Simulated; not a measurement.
A set of 12 reactions (redistribution), with CCSD(T)/CBS values in kJ/mol:

| reaction | ΔE |
| --- | --- |
| `C[SiH](C)[AlH2]` + `C[SiH2][AlH][O][SiH3]` → `C[SiH]([AlH2])O[SiH3]` + `[CH3][AlH][SiH2]C` | 61.7 |
| `[NH2][MgH]` + `C[S][GeH2][OH]` → `C[S][MgH]` + `[NH2][GeH2][OH]` | -14.1 |
| `CN([SiH2]O)[SiH2]Cl` + `[AlH2][SiH2]Cl` → `O[SiH2][AlH2]` + `CN([SiH2]Cl)[SiH2]Cl` | 8.7 |
| `O[SiH2]PS` + `OC#[C][GeH3]` → `O[SiH2]C#[C][GeH3]` + `OPS` | -125.7 |
| `C[Se][Ti]([OH])([F])[F]` + `OBF` → `[OH][Ti]([OH])([F])[F]` + `C[Se]BF` | 56.7 |
| `CN([SiH2]O)[SiH2]Cl` + `[CH3][W](=[O])([OH])=[S]` → `CN([SiH2]O)[SiH2]O` + `[CH3][W](=[O])(=[S])[Cl]` | -21.3 |
| `[SH][Ga]([Cl])[Cl]` + `[OH][SnH2][SH]` → `[OH][Ga]([SH])[Cl]` + `[SH][SnH2][Cl]` | -14.5 |
| `[NH2][AlH][CH2][SiH3]` + `[SiH3][SiH2][SiH3]` → `[SiH3][CH2][AlH][SiH3]` + `N[SiH2][SiH3]` | 71.0 |
| `[NH2][InH2]` + `BOC(C)C` → `CC(C)[O][InH][NH2]` + BH₃ | 121.4 |
| `C#C[SiH2]C=O` + `N[SiH2]OC[SiH3]` → `C#C[SiH2]C[SiH3]` + `N[SiH2]OC=O` | -170.4 |
| `F[SiH2]C#[C][GeH3]` + `SS[SiH2]Cl` → `S[S][GeH3]` + `F[SiH2]C#C[SiH2]Cl` | 1.2 |
| `CC[SiH2]S` + `[GeH3][C]1=CC1` → `S[SiH2]C1=CC1` + `C[CH2][GeH3]` | -6.3 |

Isolated molecules relaxed with PBE0-D4/def2-TZVP; ΔE leaves out vibrations. CCSD(T)/CBS is the MP2 limit (def2-TZVPP, def2-QZVPP) plus CCSD(T) − MP2 in def2-TZVPP, frozen cores. This one scheme is used for every species. Functionals use def2-TZVPP. B3LYP here is the variant with VWN-RPA as its local correlation; programs differ in this. Elements past krypton have def2 core potentials. For Ga, Ge, In, Mg, Se, Sn, Ti, W outer-core shells are correlated without core-valence functions, which leaves a few kJ/mol of doubt a bond. Scalar relativity is left out up to krypton. One conformer a species, not always the lowest.

Give the mean, mean absolute and largest difference (level minus CCSD(T)/CBS, kJ/mol) for: PBE-D4, PBE0-D4, B3LYP-D4, ωB97X-V, ωB97M-V, PBE, B3LYP, HF/def2-TZVPP, CCSD/def2-TZVPP, CCSD(T)/def2-TZVPP, MP2/def2-QZVPP, SCS-MP2/def2-QZVPP, HF/CBS(def2), MP2/CBS(def2). (Estimate.)

The calculation gave: 
```tsv
level	mean	mean absolute	largest
PBE-D4	5.0	5.9	30.3
PBE0-D4	3.7	5.7	28.5
B3LYP-D4	2.9	3.9	13.2
ωB97X-V	1.9	4.8	14.8
ωB97M-V	2.4	4.0	16.6
PBE	4.2	6.2	27.3
B3LYP	1.7	4.4	18.1
HF/def2-TZVPP	-2.7	6.5	-18.0
CCSD/def2-TZVPP	0.2	2.5	8.8
CCSD(T)/def2-TZVPP	0.9	1.9	7.5
MP2/def2-QZVPP	-1.8	3.9	-14.7
SCS-MP2/def2-QZVPP	-2.0	2.3	-10.1
HF/CBS(def2)	-3.2	6.8	-17.7
MP2/CBS(def2)	-2.0	4.2	-13.6
```

The largest T1 diagnostic in the set is 0.023, for `[OH][Ti]([OH])([F])[F]` (customary mark 0.02).

CCSD(T)/CBS is a level of theory with its own doubt, and the functionals carry their triple-zeta basis error, so these figures describe this set and don't rank the functionals.

Wall-clock times of runs on species here (4 to 16 atoms): PBE-D4/def2-TZVPP single point (47 runs), 0.65 to 14 s each on 2 to 4 threads, plus one NVIDIA H100 GPU for 5 of the runs; wB97X-V/def2-TZVPP single point (47 runs), 1.3 to 21 s each on 2 to 4 threads, plus one NVIDIA H100 GPU for 5 of the runs; MP2/def2-QZVPP single point (40 runs), 4.7 to 55 s each on 2 to 4 threads, plus one NVIDIA H100 GPU for 6 of the runs; PBE0-D4/def2-TZVP vibrational analysis (32 runs), 3.5 s to 9 min each on 2 to 4 threads, plus one NVIDIA H100 GPU for 2 of the runs. They ran on various AMD EPYC, Arm Neoverse and Intel Xeon processors (where recorded). Some hosts and some GPUs were shared, so the times are rough. The program was a development build.
